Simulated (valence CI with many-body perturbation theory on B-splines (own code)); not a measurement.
**E1 line list for At54+**

Method: configuration interaction combined with many-body perturbation theory (CI+MBPT): three valence electrons over a frozen Dirac-Fock core [Ar] 3d10, a basis of 11 s, 11 p, 9 d, 7 f, 5 g, 2 h, 1 i functions for each j, with the one-electron correlation potential Σ1, the two-electron term Σ2, the three-electron term Σ3, Breit, model QED; selected CI, second order for the rest (own B-spline code, finite nucleus).

The last digits are not significant, and no measured levels were compared; by estimate large intervals hold to a few tenths of a per cent, small ones and those within an open d or f shell to about a per cent.

Lines 1 to 50 of 277 in falling wavelength, among levels below 68.589 Ry, chosen from the strongest by gf and those to the six lowest levels. Wavelengths and rates use the calculated energies. Electric multipoles are in the length gauge, E1 and E2 with the static RPA response of the core. Weak lines are less certain than strong ones. Lines between different terms over intervals too small for the method are left out, as are lines whose strength nearly cancels. The highest levels of a list are the least certain.

Levels are named by their leading jj configuration (3d3/2^4 stands for four electrons in 3d with j = 3/2), which in mixed levels can hold well under half, so a name can repeat and another be missing. Letters in brackets count levels of one name in rising energy.

```
λ vac (nm)                          Upper                       Lower   A (s⁻¹)  log gf  Branch %
     15.60             (4s^2 4p3/2) J=3/2          (4s 4p1/2^2) J=1/2  3.97e+07   -3.24      47.6
     11.75      (4p1/2 4p3/2 4d3/2) J=7/2  (4s 4p3/2 4d3/2) J=5/2 [b]  1.14e+10   -0.72       0.7
     11.33         (4s 4p1/2 4d3/2) J=5/2          (4s^2 4d3/2) J=3/2  1.83e+10   -0.68      29.9
     11.31     (4s 4p1/2 4p3/2) J=3/2 [a]          (4s^2 4p3/2) J=3/2  3.92e+09   -1.52      23.5
     11.04      (4p1/2 4p3/2 4d5/2) J=9/2  (4s 4p3/2 4d5/2) J=7/2 [b]  9.56e+09   -0.76       1.0
     10.69  (4p1/2 4p3/2 4d5/2) J=7/2 [b]  (4s 4p3/2 4d5/2) J=5/2 [b]  2.06e+10   -0.55       1.1
     10.56          (4p1/2 4p3/2^2) J=5/2          (4s 4p3/2^2) J=3/2  1.78e+10   -0.75       0.9
     10.42         (4s 4p1/2 4f5/2) J=7/2          (4s^2 4f5/2) J=5/2  2.84e+10   -0.43       7.3
     10.42          (4p1/2^2 4d3/2) J=3/2  (4s 4p1/2 4d3/2) J=3/2 [b]  2.05e+10   -0.88       9.8
     10.39         (4s 4p1/2 4d5/2) J=7/2          (4s^2 4d5/2) J=5/2  2.68e+10   -0.46       5.8
     10.32         (4s 4p1/2 4p3/2) J=5/2          (4s^2 4p3/2) J=3/2  2.28e+10   -0.66     100.0
     10.24         (4s 4p1/2 4f7/2) J=9/2          (4s^2 4f7/2) J=7/2  3.39e+10   -0.27      12.8
     10.22          (4p1/2^2 4d3/2) J=3/2      (4s 4p1/2 4d3/2) J=1/2  1.81e+10   -0.94       8.7
     10.21  (4p1/2 4p3/2 4d3/2) J=5/2 [b]  (4s 4p3/2 4d3/2) J=5/2 [b]  1.14e+10   -0.97       0.3
     10.13      (4p1/2 4p3/2 4d5/2) J=9/2  (4s 4p3/2 4d5/2) J=7/2 [a]  1.49e+10   -0.64       1.6
     10.01     (4s 4p1/2 4f7/2) J=7/2 [b]          (4s^2 4f7/2) J=7/2  2.87e+10   -0.46       8.9
     9.997  (4p1/2 4p3/2 4d5/2) J=3/2 [b]  (4s 4p3/2 4d5/2) J=3/2 [b]  2.23e+10   -0.87       1.3
     9.992  (4p1/2 4p3/2 4d3/2) J=5/2 [a]  (4s 4p3/2 4d3/2) J=5/2 [a]  2.02e+10   -0.74       1.8
     9.970  (4p1/2 4p3/2 4d3/2) J=5/2 [a]  (4s 4p3/2 4d3/2) J=3/2 [a]  1.19e+10   -0.97       1.0
     9.953     (4s 4p1/2 4f5/2) J=5/2 [b]          (4s^2 4f5/2) J=5/2  2.79e+10   -0.60       5.9
     9.939      (4p1/2 4p3/2 4d5/2) J=1/2  (4s 4p3/2 4d5/2) J=3/2 [b]  3.74e+10   -0.96       2.3
     9.887         (4s 4p1/2 4f7/2) J=5/2          (4s^2 4f7/2) J=7/2  3.21e+10   -0.55       7.4
     9.885         (4s 4p1/2 4f5/2) J=3/2          (4s^2 4f5/2) J=5/2  3.14e+10   -0.74       5.6
     9.837          (4p1/2^2 4p3/2) J=3/2  (4s 4p1/2 4p3/2) J=3/2 [b]  2.55e+10   -0.83       2.7
     9.793     (4s 4p1/2 4d5/2) J=5/2 [b]          (4s^2 4d5/2) J=5/2  2.62e+10   -0.65       5.1
     9.792             (4s 4p1/2^2) J=1/2          (4s^2 4p1/2) J=1/2  5.23e+10   -0.82     100.0
     9.765  (4p1/2 4p3/2 4d3/2) J=3/2 [a]  (4s 4p3/2 4d3/2) J=3/2 [a]  2.24e+10   -0.89       1.4
     9.740  (4p1/2 4p3/2 4d5/2) J=5/2 [a]  (4s 4p3/2 4d5/2) J=3/2 [a]  2.64e+10   -0.65       1.8
     9.717     (4s 4p1/2 4d3/2) J=3/2 [b]          (4s^2 4d3/2) J=3/2  2.24e+10   -0.90       0.6
     9.704          (4p1/2^2 4d5/2) J=5/2      (4s 4p1/2 4d5/2) J=3/2  3.03e+10   -0.59       5.3
     9.658      (4p1/2 4p3/2 4d3/2) J=7/2      (4s 4p3/2 4d3/2) J=7/2  2.44e+10   -0.56       1.5
     9.636         (4s 4p1/2 4d5/2) J=3/2          (4s^2 4d5/2) J=5/2  3.45e+10   -0.72       4.0
     9.631  (4p1/2 4p3/2 4d5/2) J=3/2 [b]      (4s 4p3/2 4d5/2) J=1/2  2.80e+10   -0.81       1.6
     9.580  (4p1/2 4p3/2 4d5/2) J=7/2 [b]  (4s 4p3/2 4d5/2) J=7/2 [b]  1.14e+10   -0.90       0.6
     9.551          (4p1/2^2 4d5/2) J=5/2  (4s 4p1/2 4d5/2) J=5/2 [b]  3.75e+10   -0.51       6.6
     9.521  (4p1/2 4p3/2 4d5/2) J=5/2 [b]  (4s 4p3/2 4d5/2) J=7/2 [b]  2.29e+10   -0.73       0.9
     9.497          (4p1/2 4p3/2^2) J=1/2          (4s 4p3/2^2) J=1/2  5.75e+10   -0.81       2.6
     9.468          (4p1/2^2 4f5/2) J=5/2      (4s 4p1/2 4f5/2) J=3/2  3.91e+10   -0.50       6.0
     9.406          (4p1/2^2 4f5/2) J=5/2  (4s 4p1/2 4f5/2) J=5/2 [b]  4.91e+10   -0.41       7.5
     9.386          (4p1/2^2 4f7/2) J=7/2      (4s 4p1/2 4f7/2) J=5/2  4.98e+10   -0.28      11.7
     9.313  (4p1/2 4p3/2 4d5/2) J=3/2 [a]  (4s 4p3/2 4d5/2) J=5/2 [a]  5.24e+10   -0.56       3.2
     9.278          (4p1/2^2 4f7/2) J=7/2  (4s 4p1/2 4f7/2) J=7/2 [b]  5.47e+10   -0.25      12.8
     9.213     (4s 4p1/2 4p3/2) J=3/2 [b]          (4s^2 4p3/2) J=3/2  3.41e+10   -0.76       2.8
     9.203  (4p1/2 4p3/2 4d5/2) J=5/2 [a]  (4s 4p3/2 4d5/2) J=5/2 [a]  3.29e+10   -0.60       2.2
     9.091          (4p1/2^2 4f7/2) J=7/2      (4s 4p1/2 4f7/2) J=9/2  7.55e+10   -0.13      17.6
     9.053         (4s 4p1/2 4p3/2) J=1/2          (4s^2 4p3/2) J=3/2  4.22e+10   -0.98       2.0
     9.043          (4p1/2^2 4d5/2) J=5/2      (4s 4p1/2 4d5/2) J=7/2  7.78e+10   -0.24      13.7
     9.040          (4p1/2^2 4d3/2) J=3/2      (4s 4p1/2 4d3/2) J=5/2  8.58e+10   -0.38      41.3
     9.021          (4p1/2^2 4f5/2) J=5/2      (4s 4p1/2 4f5/2) J=7/2  7.82e+10   -0.24      12.0
     8.888  (4p1/2 4p3/2 4d5/2) J=7/2 [a]      (4s 4p3/2 4d5/2) J=9/2  6.41e+10   -0.22       4.3
```

(1) How does gf follow from A for the line at 9.885 nm?

Answers

(1) gf = 1.4992 × (2J+1)_upper × A / σ², with σ = 1011654 cm⁻¹ and 2J+1 = 4: gf = 0.184.

Time and hardware: the calculation behind this took 1.8 min (wall time) on one thread of Intel Xeon Platinum 8488C (Sapphire Rapids). The host was shared, so the time is rough.
